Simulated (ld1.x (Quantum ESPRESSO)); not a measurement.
## PBE PAW dataset for Pa (Z = 91), scalar-relativistic all-electron reference.

Pa (Z = 91), PAW, made with ld1.x (Quantum ESPRESSO) 7.5 (PBE, scalar-relativistic). Core [Xe] 4f14 5d10, reference 5f2 6s2 6p6 6d1 7s2 7p0. Waves: 6s (bound): rcut 2.00, rcutus 2.70 bohr; 7s (bound): rcut 2.00, rcutus 2.70 bohr; 6p (bound): rcut 2.90, rcutus 3.45 bohr; 7p (bound, empty): rcut 2.90, rcutus 3.45 bohr; 6d (bound): rcut 3.55, rcutus 4.20 bohr; 6d channel at 0.35 Ry: rcut 3.55, rcutus 4.20 bohr; 5f (bound): rcut 0.90, rcutus 1.10 bohr; 5f channel at 1.2 Ry: rcut 0.90, rcutus 1.10 bohr. Local part: all-electron potential smoothed inside 4.00 bohr (lloc = -2). Core correction: Bessel-smoothed model core inside 0.80 bohr. Augmentation charge: PSQ, radius 1.00 bohr.

Question: Estimate the cutoffs (Ry, on a coarse ladder) from which the occupation-weighted sum of valence levels, in a spherical-Bessel basis at the reference potential, stays within 10 and 1 mRy of its value at 400 Ry.

Answer: 100 Ry and 160 Ry.

Question: What does a ghost test show?

Answer: No extra level below or beside the all-electron valence levels (s, p, d, f tested).

Question: Is the overlap operator S = 1 + Σ q|β⟩⟨β| positive definite (Bessel basis up to 400 Ry)?

Answer: Yes: its lowest eigenvalue is 0.07 (p channel).

Question: Which valence shell sets the plane-wave cutoff?

Answer: 5f: its level needs 120 Ry to come within 1 mRy, against 15 Ry for 7s.

Test run stopped at test 1 of 7 (negative rho).

Run time: the calculation behind this took 2.9 s of wall time on one thread (processor not recorded).
